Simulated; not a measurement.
`CC#C[SiH3]` → `C#C[SiH3]` + `[CH2]` (triplet)  (formal loss of a carbene)

Program: an electronic-structure code. Geometries: PBE0-D4/def2-TZVP. ΔE: electronic, gas phase. CCSD(T)/CBS adds triple-zeta CCSD(T) − MP2 to the extrapolated MP2 energy (def2 sets, frozen cores). This one scheme is used for every species. Functionals use def2-TZVPP. Triplets are unrestricted, without spin–orbit coupling.

`CC#C[SiH3]`:

Cartesian coordinates in Å:
```
C -2.158 -0.515 0.264
C -0.760 -0.182 0.091
C 0.408 0.097 -0.053
Si 2.160 0.515 -0.265
H -2.371 -0.762 1.307
H -2.431 -1.375 -0.352
H -2.795 0.325 -0.023
H 2.332 1.391 -1.452
H 2.957 -0.723 -0.457
H 2.658 1.229 0.939
```

`C#C[SiH3]`:

```xyz
7

C     1.409   -1.012   -0.914
C     0.542   -0.390   -0.352
Si   -0.767    0.551    0.498
H     2.175   -1.562   -1.412
H    -2.071    0.273   -0.151
H    -0.822    0.140    1.922
H    -0.466    2.001    0.409
```

`[CH2]` (triplet):

Cartesian coordinates in Å:
```
C -0.127 0.245 -0.004
H 0.111 -0.080 0.997
H 0.016 -0.165 -0.992
```

```tsv
level	ΔE (kcal/mol)
r2SCAN	106.4
SCS-MP2/def2-QZVPP	112.8
```

What does CCSD(T)/CBS give? (Estimate.)

Computed: +110.0 kcal/mol. The listed levels differ from it by -3.6, 2.8 kcal/mol.

Largest T1 diagnostic among the species: 0.013.

At CCSD(T), def2-SVP lies −3.5 kcal/mol from the extrapolated value and def2-TZVPP −2.6 kcal/mol. Leaving LDA and LC-ωPBE aside and taking each functional with its dispersion term where it has one, the values, not all of them listed here, spread over 8.0 kcal/mol, from r2SCAN0-D4 to PBE-D4. LDA lies +17.8 kcal/mol from PBE without D4. The D4 term adds +1.7 kcal/mol with B3LYP and +0.9 kcal/mol with PBE0; it sums over pairs of atoms, weighted by their polarisabilities, and B3LYP, whose exchange is more repulsive, gets the larger term.

B3LYP here is the variant with VWN-RPA as its local correlation; programs differ in this.

CCSD(T)/CBS has its own doubt, a few kJ/mol and more with outer-core shells, so smaller differences from it don't rank the levels.

Wall-clock times of runs on species here (3 to 10 atoms): CCSD(T)/def2-SVP single point (3 runs), 0.46 to 3.6 s each; PBE0-D4/def2-TZVPP single point (3 runs), 0.5 to 3.3 s each; LC-wPBE/def2-TZVPP single point (2 runs), 0.55 to 3 s each; PBE0-D4/def2-TZVP relaxation (3 runs), 2.4 to 24 s each; CCSD(T)/def2-TZVPP single point (3 runs), 1 to 90 s each; PBE0-D4/def2-TZVP vibrational analysis (3 runs), 1.9 s to 2.7 min each. They ran on 2 threads of AMD EPYC 7R13 or Arm Neoverse V1 (where recorded). Some hosts were shared with other jobs. The program was a development build.
